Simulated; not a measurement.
Species: N3+. Configuration: [He] 2s2. Calculated with a radial shooting solver on a logarithmic mesh with Libxc functionals: scalar-relativistic Kohn-Sham, LB94 model potential, spin-polarised, spherical densities, finite nucleus; Fermi nuclear charge, rms radius 2.5582 fm.

Normalised radial functions P(r) = r R(r), r in bohr:

r,2s
0.008781,0.0803
0.01073,0.0967
0.0131,0.1161
0.016,0.1389
0.01939,0.1642
0.02368,0.1944
0.02892,0.2285
0.03533,0.2663
0.04315,0.3069
0.0527,0.3489
0.06437,0.3898
0.07862,0.4258
0.09603,0.4519
0.1164,0.4611
0.1421,0.4463
0.1736,0.3977
0.212,0.3066
0.259,0.1672
0.3163,-0.0206
0.3863,-0.2469
0.4718,-0.4898
0.5763,-0.7172
0.6983,-0.8881
0.8529,-0.9839
1.042,-0.9715
1.272,-0.8496
1.554,-0.6480
1.898,-0.4212
2.318,-0.2263
2.832,-0.0967
3.459,-0.0314

2s: eigenvalue -75.437 eV, 1 radial node at r = 0.310 bohr, <r> = 1.11 bohr, 90 % of the charge inside 1.72 bohr.

Timing: the calculation behind this needed 1.4 s of wall time on one thread (processor not recorded).
